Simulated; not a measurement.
One start relaxed at several levels (unnamed code in def2-TZVP; correlated levels with the program's default frozen cores; the program runs unrestricted): [Li(Me)]+, multiplicity 4.

```xyz
5

Li    -1.2465    -0.7390    -1.0276
C      0.1084     0.0766     0.0576
H      0.6851    -0.7055     0.6132
H     -0.3441     0.7328     0.8290
H      0.7971     0.6351    -0.4721
```
Charge +1, spin multiplicity 4.

CCSD(T) started from a stationary point reached with PBE0/def2-TZVP. Bonds are judged by distance (1.2 times the sum of covalent radii, 1.32 for bridging hydrogen, 1.5 where pieces are held stiffly; atoms across a flat four-ring of two O, N, S or halogen bridges, and doubly bridged s-block atoms, are not joined).

The multiplicity alone is fixed; the levels may sit in different spatial states.

```json
[
 {"level": "PBE", "first stationary point": "minimum of the loosely bound pieces", "lowering from it (kcal/mol)": "0.0", "final structure": "complex of CH2Li + H (closest contact H···H 2.4 Å, total charge +1)", "point group": "Cs", "C–Li bonds (Å)": "2.250", "C–H bonds (Å)": "1.090 to 1.092", "lowest mode (cm⁻¹)": "48", "rough cost (core-s, shared machine)": "70"},
 {"level": "r2SCAN", "first stationary point": "minimum of the loosely bound pieces", "lowering from it (kcal/mol)": "0.0", "final structure": "complex of CH2Li + H (closest contact H···H 2.1 Å, total charge +1)", "point group": "Cs", "C–Li bonds (Å)": "2.270", "C–H bonds (Å)": "1.082 to 1.085", "lowest mode (cm⁻¹)": "59", "rough cost (core-s, shared machine)": "90"},
 {"level": "B3LYP (VWN5)", "first stationary point": "minimum of the loosely bound pieces", "lowering from it (kcal/mol)": "0.0", "final structure": "complex of CH2Li + H (closest contact H···H 2.3 Å, total charge +1)", "point group": "Cs", "C–Li bonds (Å)": "2.243", "C–H bonds (Å)": "1.082 to 1.084", "lowest mode (cm⁻¹)": "51", "rough cost (core-s, shared machine)": "60"},
 {"level": "PBE0", "first stationary point": "minimum of the loosely bound pieces", "lowering from it (kcal/mol)": "0.0", "final structure": "complex of CH2Li + H (closest contact H···H 2.5 Å, total charge +1)", "point group": "Cs", "C–Li bonds (Å)": "2.241", "C–H bonds (Å)": "1.082 to 1.084", "lowest mode (cm⁻¹)": "40", "rough cost (core-s, shared machine)": "80"},
 {"level": "CCSD(T)", "first stationary point": "minimum of the loosely bound pieces", "lowering from it (kcal/mol)": "0.0", "final structure": "(withheld)", "point group": "Cs", "C–Li bonds (Å)": "(withheld)", "C–H bonds (Å)": "(withheld)", "lowest mode (cm⁻¹)": "29", "rough cost (core-s, shared machine)": "300 (from a pre-relaxed start)"}
]
```

### Question
Estimate the withheld CCSD(T) entries.

### Answer

- CCSD(T), final structure: complex of CH2Li + H (closest contact H···H 2.7 Å, total charge +1)
- CCSD(T), C–Li bonds (Å): 2.268
- CCSD(T), C–H bonds (Å): 1.084

Which piece holds the charge and spin is not read from the run. Distances between the pieces and their soft modes are only loosely converged.
PBE: At this level the state lies 115.2 kcal/mol above the end found at multiplicity 2.
PBE, r2SCAN, B3LYP (VWN5), PBE0: At the end point <S²> = 3.76.
r2SCAN: At this level the state lies 114.3 kcal/mol above the end found at multiplicity 2.
B3LYP (VWN5): At this level the state lies 117.1 kcal/mol above the end found at multiplicity 2.
PBE0: At this level the state lies 114.7 kcal/mol above the end found at multiplicity 2.
CCSD(T): At this level the state lies 113.6 kcal/mol above the end found at multiplicity 2.
CCSD(T): At the end point <S²> of the reference = 3.77.
CCSD(T): Frozen core orbitals: 1, fewer than the noble-gas cores hold.
